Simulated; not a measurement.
Values are calculated unless marked as measured or tabulated.
The nuclear charge of neutral copernicium is varied continuously with 112 electrons held in [Rn] 5f14 6d10 7s2 (a fixed model configuration). Level of theory: scalar-relativistic Kohn-Sham, LDA (Slater exchange, Perdew-Wang correlation), spin-polarised, spherical densities, point nucleus (a radial shooting solver on a logarithmic mesh with Libxc functionals). By the Hellmann-Feynman theorem dE/dZ = E(electron-nucleus)/Z, the electronic potential at the nucleus. The scalar-relativistic energy here is not variational (the density holds large components alone), so the two differ by a part that grows with Z.

Z      E (hartree)  E(electron-nucleus)/Z (hartree)  HOMO  e(HOMO) (eV)  <r> HOMO (bohr)
111.8  -46816.2378                         -1126.00    6d        -6.208            1.786
112    -47047.1913                         -1130.52    6d        -8.258            1.755
112.2  -47279.1075                         -1135.07    6d       -10.396            1.725
112.4  -47511.9928                         -1139.65    6d       -12.617            1.698

The central difference of E at Z = 112 is -1157.174 hartree, to compare with the third column; the second derivative is -24.1 hartree.

Run times: 4 timed runs behind this took 0.43 to 0.46 s of wall time each, on one thread (processor not recorded).
